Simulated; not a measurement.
Reactions of C4H3F3, SMILES `C=C(F)C(F)=CF`.

Isolated molecules relaxed with PBE0-D4/def2-TZVP; ΔE leaves out vibrations. CBS: MP2 limit from def2 TZ/QZ plus the TZ coupled-cluster correction, frozen cores. This one scheme is used for every species. Double bonds are as drawn, so ΔE can hold a change between cis and trans. def2 core potentials past Kr. For I outer-core shells are correlated without core-valence functions, which leaves a few kJ/mol of doubt a bond. Each species was taken in one conformer, which may not be the lowest.

(1) Order these by ΔE at CCSD(T)/CBS, lowest first. (An estimate is asked.)
A. `C=C(F)/C(F)=C/F` → `CC#CC(F)(F)F`
B. `C=C(F)/C(F)=C/F` + H–F → `FC=C(F)F` + `C=CF`
C. `C=C(F)/C(F)=C/F` + HI → `F/C=C(/F)I` + `C=CF`
D. `C=C(F)/C(F)=C/F` + `N[SiH3]` → `C=C(F)N[SiH3]` + `F/C=C/F`

Largest T1 diagnostic: 0.013, for `C=C(F)/C(F)=C/F`.

## Answers

(1) A (-26.1 kJ/mol), D (+21.6 kJ/mol), C (+50.8 kJ/mol), B (+77.9 kJ/mol).

Wall times of runs on species here: PBE0-D4/def2-TZVP vibrational analysis (10 runs), 1.2 s to 3 min each. They ran on 2 to 4 threads of various Arm Neoverse and Intel Xeon processors (where recorded). Some shared hosts; development build.
